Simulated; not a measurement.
Species: CH12N2Si3, net charge 0, singlet state. 
Coordinates optimised at B3LYP-D3(BJ)/def2-TZVP:
SMILES: C[SiH](N[SiH3])N[SiH3]
```xyz
18

Si    -0.3525    -0.4492     0.9978
C     -0.0815     1.1811     1.8642
N      1.0381    -0.7347     0.0102
Si     2.4735     0.2126    -0.1831
N     -1.7423    -0.4658    -0.0314
Si    -1.8046     0.1195    -1.6578
H     -0.5715    -1.5196     2.0040
H     -0.9379     1.4103     2.5016
H      0.8094     1.1626     2.4963
H      0.0252     1.9976     1.1466
H      1.0216    -1.5885    -0.5309
H      3.2133     0.3737     1.0929
H      3.3417    -0.4846    -1.1599
H      2.1708     1.5739    -0.6861
H     -2.5867    -0.8789     0.3366
H     -3.2208     0.3761    -2.0134
H     -1.2510    -0.8402    -2.6471
H     -1.0250     1.3738    -1.7723
```

Total electronic energies in hartree. Cores are frozen in the correlated levels unless marked. Spin-orbit coupling is left out. Non-relativistic. CBS(X,Y): correlation extrapolated as X^-3; Hartree-Fock from the larger set. [CCSD(T)-MP2]/basis is that difference in the basis named.

| level | program | energy (Eh) |
|---|---|---|
| HF/cc-pV(Q+d)Z | unnamed code | -1020.81129 |
| RI-HF/cc-pV(T+d)Z | unnamed code | -1020.78861 |
| PBE0/def2-TZVPD | unnamed code | -1022.95756 |
| r2SCAN0-D4/def2-TZVPD | unnamed code + dftd4 | -1023.32465 |
| HSE06-D4/def2-TZVPD | unnamed code + dftd4 | -1022.94385 |
| MP2/cc-pV(D+d)Z | unnamed code | -1021.47799 |
| RI-MP2/aug-cc-pV(Q+d)Z | unnamed code | -1021.87075 |
| SCS-MP2/6-31G | unnamed code | -1020.87214 |
| SCS-MP2/aug-cc-pV(T+d)Z | unnamed code | -1021.81365 |
| CCSD/aug-cc-pV(D+d)Z | unnamed code | -1021.62624 |
| CCSD(T)/6-31G | unnamed code | -1020.93875 |
| CCSD(T)/6-31G* | unnamed code | -1021.39731 |
| CCSD(T)/aug-cc-pV(T+d)Z | unnamed code | -1021.90914 |
| CCSD(T) with core electrons (1s frozen past Ne)/cc-pwCVTZ | unnamed code | -1022.82798 |
| RI-MP2/CBS(aug-cc-pV(T+d)Z,aug-cc-pV(Q+d)Z)+[CCSD(T)-MP2]/aug-cc-pV(T+d)Z | unnamed code | -1022.0294 |

Totals of different functionals don't rank their quality; only differences between species are comparable.
